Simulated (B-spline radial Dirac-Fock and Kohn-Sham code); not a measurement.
Core-level shifts of astatine with charge state

These are calculated numbers from a B-spline atomic structure program; the model is multi-electron Dirac-Fock with separately optimised hole states, Breit and Lamb-shift corrections added in first order. Each ion is free and in its tabulated ground configuration. Correlation energy is missing from these numbers.

Reference: At¹⁴⁺, [Xe] 4f14 5d3, with L3 14493.6 eV, N2 1182.2 eV, N5 779.0 eV, N6 481.2 eV, N7 474.8 eV, Kα1 (K-L3) 81513.0 eV, Kβ1 (K-M3) 92308.6 eV, Lα1 (L3-M5) 11429.0 eV. Shifts from it, in eV (a dash: the subshell is empty, belongs to an open shell averaged over j, or its hole state is left out as unreliable):

| ion | configuration | L3 | N2 | N5 | N6 | N7 | Kα1 | Kβ1 | Lα1 |
| --- | --- | --- | --- | --- | --- | --- | --- | --- | --- |
| At¹⁵⁺ | [Xe] 4f14 5d2 | ? | ? | ? | ? | ? | ? | ? | ? |
| At¹⁶⁺ | [Xe] 4f14 5d1 | +61.6 | +57.7 | +57.0 | +57.2 | +57.1 | 0.00 | +1.83 | +1.65 |
| At¹⁷⁺ | [Xe] 4f14 | +93.6 | +87.5 | +86.5 | +86.7 | +86.6 | +0.02 | +2.88 | +2.58 |
| At¹⁸⁺ | [Kr] 4d10 4f14 5s2 5p5 | +129.3 | +120.2 | +119.1 | +119.4 | +119.3 | +1.58 | +5.91 | +3.80 |
| At¹⁹⁺ | [Kr] 4d10 4f14 5s2 5p4 | +165.5 | +153.5 | +152.3 | +152.5 | +152.4 | +3.27 | +9.17 | +5.04 |
| At²⁰⁺ | [Kr] 4d10 4f14 5s2 5p3 | +202.6 | – | +185.9 | +186.2 | +186.1 | +5.00 | +12.54 | +6.39 |
| At²¹⁺ | [Kr] 4d10 4f14 5s2 5p2 | +240.2 | +221.4 | +220.1 | +220.4 | +220.2 | +6.83 | +16.09 | +7.81 |
| At²²⁺ | [Kr] 4d10 4f14 5s2 5p1 | +278.6 | +256.1 | +254.7 | +255.0 | +254.8 | +8.74 | +19.81 | +9.30 |
| At²³⁺ | [Kr] 4d10 4f14 5s2 | +317.6 | +291.3 | +289.7 | +290.2 | +289.9 | +10.74 | +23.71 | +10.85 |
| At²⁴⁺ | [Kr] 4d10 4f14 5s1 | +359.0 | +329.0 | +327.1 | +327.6 | +327.3 | +12.26 | +27.07 | +12.40 |

Q: Give the missing shifts for At¹⁵⁺.

A: L3 +30.4, N2 +28.5, N5 +28.2, N6 +28.3, N7 +28.2, Kα1 -0.01, Kβ1 +0.87, Lα1 +0.79 (eV).

Over this range L3 (2p3/2) moves by +359.0 eV and Kα1 by +12.3 eV: a line is a difference of two levels that shift in the same direction.
